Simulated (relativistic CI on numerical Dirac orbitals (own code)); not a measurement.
# Calculated levels, Cf64+

Method of calculation: Dirac-Coulomb-Breit CI, KLI orbitals optimised for each configuration, model QED (radiative potential, 1s self-energy scaled to tabulated hydrogen-like ionisation energies), unscaled Slater integrals (own radial code, finite nucleus).

Configurations in the expansion (outside the closed core [Ar] 3d10): 4s²4p⁴, 4s²4p³4d, 4s4p⁵, 4p⁶, 4s²4p³4f, 4s4p⁴4d, 4s4p⁴4f, 4s²4p²4d4f, 4s4p³4d², 4p⁵4d, 4p⁵4f, 4p⁴4d², 4p³4d³, 4p³4d²4f. Double excitations out of closed p, d and f shells are left out; levels of such configurations are missing from the list, as are those of other unlisted configurations, and high levels can miss mixing partners.

The lowest level is 4s²4p⁴ ³P2, with 68 % of that term; Hund's rules for 4s²4p⁴ give ³P with J = 2, in agreement.

| No. | Configuration | Term | J | E (eV) | % | Next component (%) | Landé g | jj configuration (%) |
| --- | --- | --- | --- | --- | --- | --- | --- | --- |
| 1 | 4s²4p⁴ | ³P | 2 | 0.000 | 68 | 32 ¹D | 1.328 | 4p3/2^2 (100) |
| 2 | 4s²4p⁴ | ¹S | 0 | 14.965 | 65 | 35 ³P |  | 4p3/2^2 (100) |
| 3 | 4s²4p³4d | ³D° | 2 | 240.657 | 32 | 29 ³F° | 1.045 | 4p3/2 4d3/2 (99) |
| 4 | 4s²4p³4d | ³P° | 0 | 245.092 | 64 | 24 ⁵D° |  | 4p3/2 4d3/2 (100) |
| 5 | 4s²4p³4d | ³D° | 1 | 246.767 | 35 | 28 ³P° | 1.091 | 4p3/2 4d3/2 (99) |
| 6 | 4s²4p³4d | ³F° | 3 | 247.083 | 27 | 22 ³G° | 1.077 | 4p3/2 4d3/2 (99) |
| 7 | 4s²4p³4d | ³F° | 4 | 329.469 | 51 | 24 ⁵D° | 1.246 | 4p3/2 4d5/2 (100) |
| 8 | 4s²4p³4d | ³D° | 2 | 336.716 | 34 | 29 ³P° | 1.225 | 4p3/2 4d5/2 (99) |
| 9 | 4s²4p³4d | ³D° | 3 | 352.485 | 45 | 20 ¹F° | 1.211 | 4p3/2 4d5/2 (98) |
| 10 | 4s²4p³4d | ³D° | 1 | 358.269 | 33 | 29 ³P° | 1.061 | 4p3/2 4d5/2 (99) |
| 11 | 4s²4p⁴ | ³P | 1 | 432.192 | 100 |  | 1.491 | 4p1/2 4p3/2^3 (100) |
| 12 | 4s²4p⁴ | ¹D | 2 | 438.520 | 67 | 32 ³P | 1.150 | 4p1/2 4p3/2^3 (99) |
| 13 | 4s4p⁵ | ³P° | 2 | 603.783 | 93 | 3 4s²4p³4d ³P° | 1.481 | 4s 4p3/2^3 (93) |
| 14 | 4s²4p³4f | ³F | 3 | 609.935 | 33 | 32 ³G | 0.978 | 4p3/2 4f5/2 (99) |
| 15 | 4s²4p³4f | ³F | 2 | 615.868 | 41 | 22 ³D | 0.899 | 4p3/2 4f5/2 (99) |
| 16 | 4s²4p³4f | ³G | 4 | 618.527 | 29 | 20 ³H | 1.058 | 4p3/2 4f5/2 (95) |
| 17 | 4s²4p³4f | ³D | 1 | 619.515 | 59 | 24 ⁵F | 0.479 | 4p3/2 4f5/2 (99) |
| 18 | 4s4p⁵ | ¹P° | 1 | 623.143 | 53 | 32 ³P° | 1.174 | 4s 4p3/2^3 (85) |
| 19 | 4s²4p³4f | ³G | 5 | 643.148 | 52 | 24 ⁵F | 1.196 | 4p3/2 4f7/2 (100) |
| 20 | 4s²4p³4f | ³F | 3 | 643.153 | 33 | 32 ³D | 1.148 | 4p3/2 4f7/2 (99) |
| 21 | 4s²4p³4f | ³F | 4 | 646.834 | 48 | 23 ¹G | 1.143 | 4p3/2 4f7/2 (95) |
| 22 | 4s²4p³4f | ¹D | 2 | 655.703 | 29 | 28 ³D | 1.030 | 4p3/2 4f7/2 (99) |
| 23 | 4s²4p³4d | ³F° | 2 | 665.174 | 44 | 29 ⁵D° | 1.031 | 4p1/2 4p3/2^2 4d3/2 (99) |
| 24 | 4s²4p³4d | ³D° | 1 | 665.458 | 43 | 43 ⁵D° | 1.010 | 4p1/2 4p3/2^2 4d3/2 (97) |
| 25 | 4s²4p³4d | ⁵D° | 0 | 666.488 | 55 | 23 ¹S° |  | 4p1/2 4p3/2^2 4d3/2 (99) |
| 26 | 4s²4p³4d | ³G° | 3 | 671.201 | 35 | 28 ³F° | 1.065 | 4p1/2 4p3/2^2 4d3/2 (98) |
| 27 | 4s²4p³4d | ³G° | 4 | 676.598 | 50 | 38 ¹G° | 1.043 | 4p1/2 4p3/2^2 4d3/2 (99) |
| 28 | 4s²4p³4d | ³F° | 2 | 686.734 | 69 | 21 ¹D° | 0.794 | 4p1/2 4p3/2^2 4d3/2 (98) |
| 29 | 4s²4p³4d | ³D° | 3 | 699.029 | 37 | 25 ¹F° | 1.168 | 4p1/2 4p3/2^2 4d3/2 (98) |
| 30 | 4s²4p³4d | ³D° | 2 | 701.981 | 33 | 30 ³P° | 1.249 | 4p1/2 4p3/2^2 4d3/2 (94) |
| 31 | 4s²4p³4d | ³P° | 1 | 704.960 | 38 | 36 ³S° | 1.529 | 4p1/2 4p3/2^2 4d3/2 (91) |
| 32 | 4s²4p³4d | ³D° | 1 | 716.111 | 46 | 34 ¹P° | 0.847 | 4p1/2 4p3/2^2 4d3/2 (95) |
| 33 | 4s²4p³4d | ³D° | 3 | 751.327 | 54 | 26 ⁵D° | 1.312 | 4p1/2 4p3/2^2 4d5/2 (99) |
| 34 | 4s²4p³4d | ⁵D° | 4 | 751.733 | 53 | 22 ³G° | 1.301 | 4p1/2 4p3/2^2 4d5/2 (99) |
| 35 | 4s²4p³4d | ³F° | 4 | 760.325 | 70 | 27 ¹G° | 1.175 | 4p1/2 4p3/2^2 4d5/2 (99) |
| 36 | 4s²4p³4d | ³G° | 5 | 762.923 | 99 |  | 1.190 | 4p1/2 4p3/2^2 4d5/2 (99) |
| 37 | 4s²4p³4d | ³D° | 1 | 764.459 | 46 | 28 ¹P° | 0.885 | 4p1/2 4p3/2^2 4d5/2 (98) |
| 38 | 4s²4p³4d | ¹S° | 0 | 765.203 | 54 | 44 ³P° |  | 4p1/2 4p3/2^2 4d5/2 (98) |
| 39 | 4s²4p³4d | ³D° | 2 | 775.187 | 42 | 42 ³P° | 1.286 | 4p1/2 4p3/2^2 4d5/2 (99) |
| 40 | 4s²4p³4d | ¹F° | 3 | 780.303 | 37 | 31 ³F° | 1.114 | 4p1/2 4p3/2^2 4d5/2 (99) |
| 41 | 4s²4p³4d | ³D° | 2 | 787.438 | 44 | 24 ¹D° | 1.095 | 4p1/2 4p3/2^2 4d5/2 (98) |
| 42 | 4s²4p³4d | ³S° | 1 | 788.311 | 40 | 29 ¹P° | 1.344 | 4p1/2 4p3/2^2 4d5/2 (97) |
| 43 | 4s²4p³4d | ¹F° | 3 | 795.058 | 45 | 27 ³D° | 1.099 | 4p1/2 4p3/2^2 4d5/2 (97) |
| 44 | 4s²4p³4d | ³P° | 2 | 796.233 | 46 | 33 ¹D° | 1.258 | 4p1/2 4p3/2^2 4d5/2 (96) |
| 45 | 4s4p⁴4d | ⁵D | 2 | 839.685 | 34 | 24 ³D | 1.415 | 4s 4p3/2^2 4d3/2 (99) |

Energies count from the lowest computed level; ° marks odd parity. Filled j subshells are mostly left out of the jj labels.

The mean weight of the leading LS term, summed over parents, in these 45 levels is 49 %, and that of the leading jj configuration (from the same eigenvectors) 98 %, so jj coupling describes them better and the LS labels are nominal.

At this charge energies of transitions that change n are usually good to better than 1 %, and those within a shell (Δn = 0) to a few per cent.

LS names give the leading component of a level, which can be under half, so a name can repeat, a term be missing and a line seem to break the LS rules.

Run time: the calculation behind this needed 4.2 s of wall time on one thread of Arm Neoverse N1. The host was shared with other jobs.
